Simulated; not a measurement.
Al3+, 10 electrons, occupied as [He] 2s1.75 2p6 3p0.25 (fractional occupations, a model configuration).

All-electron calculation, scalar-relativistic Kohn-Sham, PBE, spin-unpolarised, spherical densities, point nucleus. Program: a radial shooting solver on a logarithmic mesh with Libxc functionals.

Energy parts (eV):
| part | energy |
|---|---|
| total | -6520.745 |
| kinetic | 6534.113 |
| electron-nucleus | -15213.629 |
| Hartree | 2634.490 |
| exchange-correlation | -475.719 |

Orbitals (lengths in bohr, moments of r in powers of bohr; r(90%) holds 90 % of the orbital's charge):
orbital	occ.	eigenvalue (eV)	r(90%)
1s	2	-1553.195	0.215
2s	1.75	-147.2630	0.977
2p	6	-108.8676	0.995
3s	0	-34.6722	2.98
3p	0.25	-27.2076	3.39
3d	0	-18.0658	4.16

The highest occupied level is 3p at -27.208 eV. The configuration is held as typed, so some empty levels lie below it. Summed over all electrons, <r^2> = 4.949 bohr^2, which gives a Langevin (diamagnetic) susceptibility term of -3.92 x 10^-6 cm^3/mol.

Cost: the calculation behind this took 0.06 s of wall time on one thread (processor not recorded).
